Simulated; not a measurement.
All-electron atom: Md+ in [Rn] 5f13 7s1. Calculated with a radial shooting solver on a logarithmic mesh with Libxc functionals: Dirac Kohn-Sham, PBEsol, spin-unpolarised, spherical densities, point nucleus; open shells are shared between the two j in proportion to 2j + 1. Some entries of the table are withheld. Estimate them.

orbital     occ.  eigenvalue (eV)  <1/r> (bohr^-1)
1s1/2          2        -146203.5            148.1
2s1/2          2        -28328.03            38.26
2p1/2          2        -27377.10            38.05
2p3/2          4        -21210.09            25.41
3s1/2          2        -7357.598            13.70
3p1/2          2        -6929.077            13.57
3p3/2          4        -5473.380            10.20
3d3/2          4        -4828.038            10.11
3d5/2          6        -4551.154            9.508
4s1/2          2        -1974.469            5.868
4p1/2          2        -1777.037            5.742
4p3/2          4        -1379.985            4.591
4d3/2          4              (1)            4.420
4d5/2          6              (2)            4.208
4f5/2          6        -606.9611            3.973
4f7/2          8        -587.4246            3.893
5s1/2          2        -459.5981            2.668
5p1/2          2              (3)            2.549
5p3/2          4              (4)            2.105
5d3/2          4        -156.7646            1.886
5d5/2          6        -141.5012            1.799
6s1/2          2         -68.6665            1.100
6p1/2          2         -44.5095           0.9717
6p3/2          4         -28.8945           0.7738
5f5/2    5.57143              (5)            1.267
5f7/2    7.42857              (6)            1.221
7s1/2          1          -9.6894           0.3647

Answer. 
(1) 4d3/2 eigenvalue (eV): -1076.696
(2) 4d5/2 eigenvalue (eV): -1006.792
(3) 5p1/2 eigenvalue (eV): -377.9629
(4) 5p3/2 eigenvalue (eV): -274.0286
(5) 5f5/2 eigenvalue (eV): -13.3708
(6) 5f7/2 eigenvalue (eV): -11.2270

Time and hardware: the calculation behind this needed 0.31 s on one thread (processor not recorded).
